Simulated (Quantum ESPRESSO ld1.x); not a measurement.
Question: Ac III, configuration [Hg] 6p5.5 7s1 7p0.5 (fractional occupations, a model configuration). All-electron calculation, scalar-relativistic Kohn-Sham, LDA (Slater exchange, VWN5 correlation), spin-polarised, spherical densities, point nucleus; open shells are filled with parallel spins first. Program: ld1.x of Quantum ESPRESSO 7.5. Some entries of the table are withheld. Estimate them.

orbital,occ.,eigenvalue (hartree),<r> (bohr),r(max) (bohr)
1s up,1,-3934.43,0.01432,0.008610
1s down,1,-3934.43,0.01432,0.008610
2s up,1,-726.890,0.06019,0.05079
2s down,1,-726.889,0.06019,0.05079
2p up,3,-610.458,0.05564,0.04304
2p down,3,-610.457,0.05564,0.04304
3s up,1,-181.726,0.1553,0.1435
3s down,1,-181.725,0.1553,0.1435
3p up,3,-149.140,0.1588,0.1455
3p down,3,-149.139,0.1588,0.1455
3d up,5,-119.451,0.1443,0.1187
3d down,5,-119.451,0.1443,0.1187
4s up,1,-45.5980,0.3378,0.3203
4s down,1,-45.5968,0.3378,0.3203
4p up,3,-34.9427,0.3628,0.3410
4p down,3,-34.9415,0.3628,0.3410
4d up,5,-23.7492,0.3775,0.3447
4d down,5,-23.7478,0.3775,0.3447
4f up,7,-11.6977,0.3788,0.3016
4f down,7,-11.6963,0.3787,0.3016
5s up,1,-10.2921,0.7134,0.6731
5s down,1,-10.2891,0.7133,0.6732
5p up,3,-7.06572,0.8044,0.7481
5p down,3,-7.06229,0.8042,0.7481
5d up,5,-3.57558,0.9603,0.8571
5d down,5,-3.57024,0.9595,0.8569
6s up,1,-2.11398,1.582,1.454
6s down,1,-2.09871,1.579,1.453
6p up,3,-1.33759,1.924,1.730
6p down,2.5,-1.31824,1.914,1.727
7s up,1,-0.60344,3.587,3.330
6d up,0,-0.60032,2.819,2.419
6d down,0,-0.57022,2.791,2.390
7s down,0,-0.56681,3.603,3.313
7p up,0.5,-0.42546,(1),4.127
7p down,0,-0.39328,(2),4.181

Answer: 
(1) 7p up <r> (bohr): 4.404
(2) 7p down <r> (bohr): 4.520

The run behind this took 1.4 s of wall time on one thread (processor not recorded).
